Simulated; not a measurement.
The numbers below are computed, except where a source is named.
Cm83+, configuration [Ne] 3s2 3p1. Code: a radial shooting solver on a logarithmic mesh with Libxc functionals. Model: scalar-relativistic Kohn-Sham, BLYP, spin-polarised, spherical densities, finite nucleus; open shells are filled with parallel spins first (spin-orbit coupling, left out, can overturn this in heavy ions); Fermi nuclear charge, rms radius 5.8153 fm.

Normalised radial functions P(r) = r R(r), r in bohr:

r,3s down
0.000647,0.5298
0.0007179,0.5663
0.0007966,0.6046
0.000891,0.6479
0.0009887,0.6899
0.001097,0.7335
0.001227,0.7821
0.001362,0.8285
0.001511,0.8759
0.00169,0.9275
0.001875,0.9756
0.002081,1.0231
0.002327,1.0728
0.002582,1.1168
0.002865,1.1575
0.003205,1.1963
0.003556,1.2261
0.003946,1.2482
0.004413,1.2612
0.004897,1.2611
0.005434,1.2469
0.006078,1.2130
0.006744,1.1615
0.007483,1.0881
0.00837,0.9818
0.009287,0.8554
0.01031,0.7007
0.01153,0.5014
0.01279,0.2863
0.01419,0.0441
0.01587,-0.2429
0.01761,-0.5273
0.01954,-0.8199
0.02186,-1.1308
0.02426,-1.4000
0.02691,-1.6324
0.0301,-1.8190
0.0334,-1.9108
0.03706,-1.9037
0.04146,-1.7657
0.046,-1.5045
0.05104,-1.1126
0.05709,-0.5549
0.06335,0.0645
0.07029,0.7437
0.07862,1.4849
0.08724,2.1205
0.0968,2.6447
0.1083,3.0259
0.1201,3.1735
0.1333,3.1128
0.1491,2.8367
0.1654,2.4329
0.1836,1.9510
0.2053,1.4206
0.2278,0.9776
0.2528,0.6194
0.2828,0.3428
0.3138,0.1788
0.3482,0.0840
0.3894,0.0327
0.4321,0.0119

3s down: eigenvalue -13148.5 eV, 2 radial nodes at r = 0.0144, 0.0627 bohr, <r> = 0.130 bohr, 90 % of the charge inside 0.189 bohr.

Cost: the run behind this took 0.12 s of wall time on one thread (processor not recorded).
